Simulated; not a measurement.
# Which method gave which barrier?

Saddle point of C3H11AlS, singlet (C₃H₉Al ([CH3][Al]([CH3])[CH3]) + H₂S → C₂H₇AlS ([CH3][Al]([CH3])[SH]) + CH₄; bonds formed: C2–H5; dative contacts that become bonds: Al1–S6; bonds broken: Al1–C2, H5–S6), PBE0-D4/def2-TZVP structure:

| atom | x (Å) | y (Å) | z (Å) |
| --- | --- | --- | --- |
| Al1 | -0.0731 | -0.2092 | -0.2114 |
| C2 | 0.7451 | 1.4167 | 0.8168 |
| C3 | 0.9115 | -0.5205 | -1.8696 |
| C4 | -2.0146 | -0.2794 | 0.0038 |
| H5 | 0.9843 | -0.0671 | 1.3174 |
| S6 | 0.9792 | -1.6201 | 1.4930 |
| H7 | 0.2556 | 2.0926 | 0.0969 |
| H8 | 0.3830 | 1.7260 | 1.8005 |
| H9 | 1.8145 | 1.6278 | 0.7449 |
| H10 | 0.6306 | -1.4724 | -2.3308 |
| H11 | 0.7097 | 0.2662 | -2.6046 |
| H12 | 1.9935 | -0.5418 | -1.7082 |
| H13 | -2.5116 | 0.4231 | -0.6743 |
| H14 | -2.3316 | -0.0254 | 1.0198 |
| H15 | -2.4070 | -1.2753 | -0.2243 |
| H16 | -0.0690 | -1.5411 | 2.3300 |

Computed with an electronic-structure code (basis: def2-TZVPP, with def2-QZVPP for the basis limit); correlated methods freeze the cores. Extrapolation: Hartree–Fock as exp(−7.88 √X), correlation as X^−2.97. Four methods, as single points on the PBE0-D4 structures, gave these electronic barriers from the start structure: 0.205, 0.444, 0.808, 1.191 eV.

The methods were, in alphabetical order, BHLYP-D4, HF, r2SCAN-D4, SPW92. Which gave which? (A judgement: the text doesn't fix the answer.)

Computed: SPW92 0.205; r2SCAN-D4 0.444; BHLYP-D4 0.808; HF 1.191 eV. For comparison, CCSD(T) at an estimated basis limit (MP2 extrapolated from triple and quadruple zeta, plus CCSD(T) − MP2 in triple zeta) gives 0.693 eV.

No T1 diagnostic of these runs exceeds 0.010.

Exchanges of this kind with a chalcogen hydride build sulfide and selenide films.

Labels in which every atom is bracketed show which atoms are joined, not bond orders.

For scale, one of the runs: CCSD(T)/def2-TZVPP, 331 basis functions, launched by `dft run in.yaml --threads 8 --pin off --events-out ev --progress --plain --max-ram 19148MiB`. Time: 5 min of wall clock on 8 CPU threads of an Arm Neoverse V1; the host was shared. Peak host memory: 14 GiB.
